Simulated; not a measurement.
All-electron atom: Es89+ in [Ne]. Method: non-relativistic Kohn-Sham, PBE, spin-polarised, spherical densities, point nucleus; relativity is left out, which matters for an element this heavy; computed with a radial shooting solver on a logarithmic mesh with Libxc functionals.

Normalised radial functions P(r) = r R(r), r in bohr:

```
   r/bohr * 1s (the largest magnitude, 7.29, reaches the edge; | marks zero)
0.0008225 |          *
0.0009054 |           *
0.0009966 |            *
 0.001097 |              *
 0.001208 |               *
 0.001329 |                *
 0.001463 |                  *
 0.001611 |                   *
 0.001773 |                     *
 0.001952 |                       *
 0.002148 |                         *
 0.002346 |                          *
 0.002582 |                             *
 0.002842 |                               *
 0.003129 |                                 *
 0.003444 |                                   *
 0.003791 |                                      *
 0.004173 |                                        *
 0.004593 |                                          *
 0.005056 |                                            *
 0.005566 |                                              *
 0.006127 |                                                *
 0.006744 |                                                  *
 0.007423 |                                                    *
 0.008171 |                                                     *
 0.008995 |                                                      *
 0.009901 |                                                      *
   0.0109 |                                                      *
    0.012 |                                                     *
  0.01321 |                                                    *
  0.01454 |                                                  *
    0.016 |                                                *
  0.01761 |                                             *
  0.01939 |                                         *
  0.02134 |                                     *
  0.02349 |                                 *
  0.02586 |                             *
  0.02846 |                        *
  0.03133 |                    *
  0.03449 |                *
  0.03796 |            *
  0.04179 |         *
    0.046 |      *
  0.05023 |    *
  0.05529 |   *
  0.06086 | *
    0.067 |*
  0.07375 |*
  0.08118 *
  0.08936 *
  0.09836 *
   0.1083 *
   0.1192 *
   0.1312 *
   0.1444 *
    0.159 *
    0.175 *
   0.1926 *
    0.212 *
```

1s: eigenvalue -126270 eV, 0 radial nodes, <r> = 0.0153 bohr, 90 % of the charge inside 0.0271 bohr.

The calculation behind this took 0.09 s of wall time on one thread (processor not recorded).
